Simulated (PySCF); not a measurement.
Species: C4H9ClF2Si.
Numbering: `[F:1][C:2]([F:3])([Cl:4])[CH2:5][CH2:6][CH2:7][SiH3:8]` (hydrogens: H9, H10 on C5; H11, H12 on C6; H13, H14 on C7; H15, H16, H17 on Si8)

Geometry (GFN2-xTB, Å), atoms numbered from 1 in this order:
```xyz
17
C4H9ClF2Si angstrom
F     -3.705   -0.465    0.278
C     -2.550    0.110    0.674
F     -2.442   -0.173    1.987
Cl    -2.745    1.880    0.509
C     -1.373   -0.423   -0.115
C     -0.043    0.168    0.357
C      1.134   -0.433   -0.401
Si     2.812    0.270    0.166
H     -1.370   -1.509    0.016
H     -1.545   -0.201   -1.169
H      0.070   -0.023    1.426
H     -0.061    1.249    0.211
H      1.126   -1.517   -0.270
H      0.999   -0.253   -1.469
H      2.827    1.715   -0.064
H      3.871   -0.375   -0.610
H      2.989   -0.009    1.591
```

Computed, not measured: PySCF 2.14.0, density-fitted response routines, TDDFT PBE0/def2-SVPD, vertical, gas phase, core orbitals frozen in the response.

Transition dipole moments from the ground state, in atomic units and in the frame of the coordinates above (overall signs are arbitrary), for the states with f of 0.002 or more among the lowest 8:

```json
{"state": "S1", "E (hartree)": "0.2845", "μx": "0.169", "μy": "-0.073", "μz": "0.001"}
{"state": "S3", "E (hartree)": "0.2904", "μx": "-0.313", "μy": "-0.179", "μz": "-0.171"}
{"state": "S4", "E (hartree)": "0.2997", "μx": "-0.127", "μy": "-0.115", "μz": "-0.010"}
{"state": "S5", "E (hartree)": "0.3159", "μx": "-0.200", "μy": "0.075", "μz": "-0.063"}
{"state": "S6", "E (hartree)": "0.3168", "μx": "-0.178", "μy": "-0.114", "μz": "0.104"}
{"state": "S7", "E (hartree)": "0.3210", "μx": "-0.280", "μy": "-0.007", "μz": "0.069"}
{"state": "S8", "E (hartree)": "0.3223", "μx": "0.731", "μy": "0.247", "μz": "0.247"}
```

Task: What oscillator strength does each state have?

Result: f = (2/3) ΔE |μ|² with ΔE in hartree (27.2114 eV).

```csv
state,|μ|² (au),|μ| (D),f
S1,0.034,0.47,0.006
S3,0.159,1.01,0.031
S4,0.029,0.44,0.006
S5,0.050,0.57,0.010
S6,0.056,0.60,0.012
S7,0.083,0.73,0.018
S8,0.657,2.06,0.141
```

Task: What angle do the transition dipoles of S3 and S6 make?

Result: |cos θ| = |μa·μb| / (|μa| |μb|) = 0.62, so θ ≈ 52° (taken between 0 and 90°, since the signs are arbitrary).

Task: What peak molar absorption coefficient would the strongest computed level give as a lone Gaussian band 0.4 eV wide at half height?

Result: ε(max) = 2.175×10⁸ f / FWHM, with the width in cm⁻¹. S8: 2.175×10⁸ × 0.1412 / 3226 ≈ 9500 L mol⁻¹ cm⁻¹.

One conformer stands for the species.

Without π bonds the low states may be Rydberg-like; a valence basis with one diffuse set may place them up to an eV too high.

The TDDFT PBE0/def2-SVPD run behind this (17 atoms in its input) took 2.1 min (wall time) on one thread of Arm Neoverse N1, with a peak memory of 1 GiB. The host was shared, so the time is rough.
